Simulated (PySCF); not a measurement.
# Substituent effects on chemical shifts

Parent skeleton `[NH2:1][Si:2]1([NH2:3])[CH2:4][CH2:5][CH2:6]1`; one hydrogen on atom 4 is replaced by X. Hydrogens on one atom are averaged.

PySCF 2.14.0 with density-fitted response routines calculation with NMR shieldings at PBE0/pcSseg-1/GIAO and GFN2-xTB geometry; non-relativistic, a single conformation, equivalent nuclei averaged, isolated molecule.

δ = σ(ref) − σ, references computed at the same level: $^{15}$N against NH3; $^{29}$Si, $^{13}$C, $^{1}$H against TMS.

Question: Order these by the shift of H(C5), most shielded first.
A. X = CH2NH2
B. X = isopropenyl
C. X = OCOCH3

Answer: A (1.36 ppm), B (1.73 ppm), C (1.90 ppm).

Question: Order these by the shift of H(C4), most shielded first.
A. X = OCOCH3
B. X = CH2NH2
C. X = isopropenyl

Answer: B (1.96 ppm), C (3.13 ppm), A (4.17 ppm).

Experimental scales use liquid or dissolved standards, which lie at an offset from isolated NH3 (liquid NH3: subtract about 20 ppm).

Time and hardware: 3 timed runs behind this (PBE0/pcSseg-1 NMR shielding; inputs of 21 to 23 atoms) took 63 to 94 s of wall time each, on one thread of Arm Neoverse N1 or Arm Neoverse V2. The hosts were shared with other jobs, which can slow a run.
